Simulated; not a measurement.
The numbers below are computed, except where a source is named.
Problem. Coulomb parameter of the 6d shell of the seaborgium ion Sg3+ in the model configuration [Rn] 5f14 6d2 7s1, as a second difference U = [E(n + 0.25) + E(n - 0.25) - 2 E(n)] / (0.25)^2 with all orbitals relaxed. "Bare": the charge of the atom changes with n. "Screened": the 7s shell takes up the change at fixed total charge, which measures U(6d,6d) + U(7s,7s) - 2 U(6d,7s). Code: a radial shooting solver on a logarithmic mesh with Libxc functionals. Model: scalar-relativistic Kohn-Sham, BLYP, spin-unpolarised, spherical densities, finite nucleus; Fermi nuclear charge, rms radius 5.97 fm (estimated from 0.836 A^(1/3) + 0.57 fm). Estimate both.

Solution. U(bare) = 10.842 eV, U(screened by 7s) = 0.469 eV, against the Slater integral F0(6d,6d) = 12.563 eV with frozen orbitals.

Cost: 5 timed runs behind this took 0.25 s of wall time each, on one thread (processor not recorded).
